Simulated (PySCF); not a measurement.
Substituent effects on chemical shifts

Parent skeleton `[F:1][CH2:2][CH2:3][SiH2:4][SiH3:5]`; one hydrogen on atom 4 is replaced by X. Hydrogens on one atom are averaged.

PySCF calculation with PBE0/pcSseg-1 with gauge-including orbitals and GFN2-xTB geometry; isolated molecule, non-relativistic, single conformer, rapidly exchanging positions averaged.

δ = σ(ref) − σ, references computed at the same level: CFCl3 for ¹⁹F; ¹³C and ²⁹Si and ¹H vs TMS.

Parent (X = H): F1 -239.0, C2 86.7, C3 16.9, Si4 -77.5, Si5 -114.1, H(C2) 4.95, H(C3) 1.19, H(Si4) 3.93, H(Si5) 3.45 ppm. Effects are Δδ = δ(X) − δ(H), positive for deshielding.

**Question.** Give Δδ (ppm) for X = COOH, NMe2, CH2OCH3, CH2SiH3, NH2, N=CH2.

**Answer.** 
```
      X                    SMILES    F1    C2    C3    Si4    Si5  H(C2)  H(C3)  H(Si4)  H(Si5)
   COOH  O=C(O)[Si@@H]([SiH3])CCF  -5.4  -2.8  +2.0  +13.0   +3.4  +0.45  +0.13   +0.62   +0.17
   NMe2    CN(C)[Si@H]([SiH3])CCF  +5.7  -1.0  +6.1  +67.0  -14.6  +0.10  +0.17   +1.18   -0.20
CH2OCH3     COC[Si@@H]([SiH3])CCF  -6.5  -1.8  +4.1  +28.3   -3.1  +0.14  +0.02   +0.26   +0.01
CH2SiH3  FCC[Si@H]([SiH3])C[SiH3]  -1.4  -2.5  +5.3  +32.9   +0.9  +0.02  -0.03   +0.40   -0.01
    NH2        N[Si@H]([SiH3])CCF  -3.4  +2.0  +4.2  +54.8   -6.5  +0.23  -0.18   +1.56   -0.13
  N=CH2     C=N[Si@@H]([SiH3])CCF  -4.4  -3.2  +6.5  +45.1   +1.7  +0.29  -0.03   +1.43   -0.06
```

**Question.** Which position responds most, and to which substituents?

**Answer.** Si4: from +13.0 ppm with COOH to +67.0 ppm with NMe2.

Unscaled 19F shifts against computed CFCl3 carry errors that often reach 10 to 50 ppm.

Time and hardware: 7 timed runs behind this (PBE0/pcSseg-1 NMR shielding; inputs of 14 to 22 atoms) took 21 to 76 s of wall time each (median 44 s), on one thread of various AMD EPYC and Arm Neoverse processors. The hosts were shared, so the times are rough.
